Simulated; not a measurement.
`OC[BH][AlH2]` + HCl → `[AlH2][BH]CCl` + H₂O at 298.15 K and 1 bar (substitution at a C–O bond).

Program: an electronic-structure code. Geometries: PBE0-D4/def2-TZVP. ΔE: electronic, gas phase. CBS: MP2 limit from def2 TZ/QZ plus the TZ coupled-cluster correction, frozen cores. This one scheme is used for every species. Each species was taken in one conformer, which may not be the lowest. Close contacts that the SMILES don't draw, and that count in the energies: Cl···B 2.18 Å in `[AlH2][BH]CCl`.

```csv
species,CCSD(T)/CBS energy (Eh),H − E (kJ/mol),S (J/(mol·K))
`OC[BH][AlH2]`,-383.57585,193.9,338.9
HCl,-460.38127,26.6,186.8
`[AlH2][BH]CCl`,-767.59458,161.1,337.6
H₂O,-76.37941,66.4,188.7
```

H − E and S are ideal-gas, rigid-rotor, harmonic terms from PBE0-D4/def2-TZVP, for one conformer and one mirror image of each species. 1 Eh = 2625.50 kJ/mol, R = 8.31446 J/(mol·K).

**Question.** By hand: ΔE, ΔH, ΔS and ΔG.

**Answer.** ΔE = (-767.59458) + (-76.37941) − (-383.57585) − (-460.38127) = -0.01687 Eh = -44.3 kJ/mol. Δ(H − E) = 161.1 + 66.4 − 193.9 − 26.6 = 7.0, so ΔH = -37.3 kJ/mol. ΔS = 337.6 + 188.7 − 338.9 − 186.8 = 0.6 J/(mol·K). ΔG = -37.3 − 298.15 × (0.6)/1000 = -37.5 kJ/mol.

**Question.** By hand: the equilibrium constant, and the temperature at which ΔG would vanish if ΔH and ΔS stayed fixed.

**Answer.** log₁₀ K = −ΔG/(RT ln 10) = 6.6. ΔH and −TΔS have one sign here, so there is no such temperature. One of them is within its doubt of zero, so this could turn.

The number of gas molecules stays the same, so ΔS is small and ΔH decides. A doubt of 5 kJ/mol in ΔE shifts log₁₀ K by 0.9 here. Other conformers and mirror images would add mixing entropy, several J/(mol·K) or more a flexible species. These are equilibria of isolated gas molecules and say nothing of rates. Largest T1 diagnostic: 0.012 (customary marks: 0.02 for closed shells, 0.045 for open ones).

Wall-clock times of runs on species here (2 to 10 atoms): PBE0-D4/def2-TZVP relaxation (4 runs), 0.65 s to 3.3 min each; PBE0-D4/def2-TZVP vibrational analysis (4 runs), 0.8 s to 2.7 min each. They ran on 2 threads of Arm Neoverse V1 or Arm Neoverse V2 (where recorded). Some hosts were shared with other jobs. The program was a development build.
